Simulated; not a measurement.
All-electron atom: the ruthenium ion Ru2+ in [Kr] 4d4 5s2 (not the ground configuration). All-electron calculation, scalar-relativistic Kohn-Sham, B86b exchange with PBE correlation, spin-polarised, spherical densities, finite nucleus; open shells are filled with parallel spins first (spin-orbit coupling, left out, can overturn this in heavy ions); Fermi nuclear charge, rms radius 4.4809 fm. Program: a radial shooting solver on a logarithmic mesh with Libxc functionals.

Unscreened Slater integrals over Kohn-Sham orbitals (cm^-1). They are taken over the spin-up orbitals.

integral,value
"F0(5s,5s)",77390
"F0(5s,4d)",92590
"G2(5s,4d)",16327
"F0(5s,4p)",96128
"G1(5s,4p)",7372.8
"F0(5s,4s)",97163
"G0(5s,4s)",4894.7
"F0(4d,4d)",140570
"F2(4d,4d)",71108
"F4(4d,4d)",46772
"F0(4d,4p)",156410
"F2(4d,4p)",77867
"G1(4d,4p)",97724
"G3(4d,4p)",59970
"F0(4d,4s)",161370
"G2(4d,4s)",71643
"F0(4p,4p)",179170
"F2(4p,4p)",94482
"F0(4p,4s)",186850
"G1(4p,4s)",127130
"F0(4s,4s)",195770

Derived for the open shells (J is the average intra-shell exchange parameter used in DFT+U). 4d: Racah B = F2/49 - 5 F4/441 = 920.9 cm^-1, C = 35 F4/441 = 3712 cm^-1, C/B = 4.03, F4/F2 = 0.658, J = (F2 + F4)/14 = 8420 cm^-1.

Time and hardware: the run behind this took 0.21 s of wall time on one thread (processor not recorded).
